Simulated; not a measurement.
Gas-phase electronic energies from the program, PBE0-D4/def2-TZVP geometries. CCSD(T)/CBS is the MP2 limit (def2-TZVPP, def2-QZVPP) plus CCSD(T) − MP2 in def2-TZVPP, frozen cores. This one scheme is used for every species. DFT in def2-TZVPP. Each species was taken in one conformer, which may not be the lowest.

Reaction (ligand exchange at the Si–S bond): `N[Si@@H](F)S[Si@@H](N)F` + CH₃SH → `CS[SiH](N)F` + `N[SiH](F)S`

```tsv
level	ΔE (eV)
ωB97M-V	0.06
B2PLYP	0.03
PBE	0.01
r2SCAN	0.04
PBE0	0.03
HF/def2-TZVPP	0.05
CCSD/def2-TZVPP	0.05
MP2/def2-QZVPP	0.06
```

Question: What does CCSD(T)/CBS give? (Estimate.)

Answer: Computed: +0.05 eV. The listed levels differ from it by 0.01, -0.02, -0.04, -0.01, -0.02, 0.00, 0.00, 0.01 eV.

Largest T1 diagnostic among the species: 0.011.

The D4 term adds +0.04 eV with B3LYP and +0.02 eV with PBE0; it sums over pairs of atoms, weighted by their polarisabilities, and B3LYP, whose exchange is more repulsive, gets the larger term.

B3LYP here is the variant with VWN-RPA as its local correlation; programs differ in this.

CCSD(T)/CBS has its own doubt, a few kJ/mol and more with outer-core shells, so smaller differences from it don't rank the levels.

Wall times of runs on species here: PBE0-D4/def2-TZVP vibrational analysis (3 runs), 7.5 s to 3.3 min each. They ran on 2 to 4 threads of Arm Neoverse V2 or Intel Xeon 6975P-C (where recorded), plus one NVIDIA H100 GPU for one of the runs. Some shared hosts and GPUs; development build.
